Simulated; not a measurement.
Cu(NCMe)Cl (C₂H₃ClCuN). The state is a singlet with charge 0. Geometry B3LYP-D4/def2-SVP; atoms count from 1.

Cartesian coordinates in Å:
```
C 0.124 -0.213 0.158
C 0.744 -1.268 0.941
Cl -2.053 3.503 -2.601
Cu -1.159 1.974 -1.465
N -0.370 0.628 -0.465
H 1.133 -0.858 1.886
H 1.577 -1.716 0.377
H 0.005 -2.052 1.169
```

Q: Estimate the Mulliken populations from the PBE0/def2-TZVP orbitals of the program.

A: 
```json
{"atom": "C1", "charge (e)": "-0.14", "d electrons": "–"}
{"atom": "C2", "charge (e)": "-0.25", "d electrons": "–"}
{"atom": "Cl3", "charge (e)": "-0.46", "d electrons": "–"}
{"atom": "Cu4", "charge (e)": "0.23", "d electrons": "9.83"}
{"atom": "N5", "charge (e)": "0.06", "d electrons": "–"}
{"atom": "H6", "charge (e)": "0.19", "d electrons": "–"}
{"atom": "H7", "charge (e)": "0.19", "d electrons": "–"}
{"atom": "H8", "charge (e)": "0.19", "d electrons": "–"}
```
Mulliken values depend strongly on the basis.

Q: And the Mayer bond orders between heavy atoms (over 0.3)?

A: Cl3–Cu4 0.95 (2.10 Å); Cu4–N5 0.68 (1.85 Å); C1–C2 1.00 (1.45 Å); C1–N5 2.75 (1.16 Å).
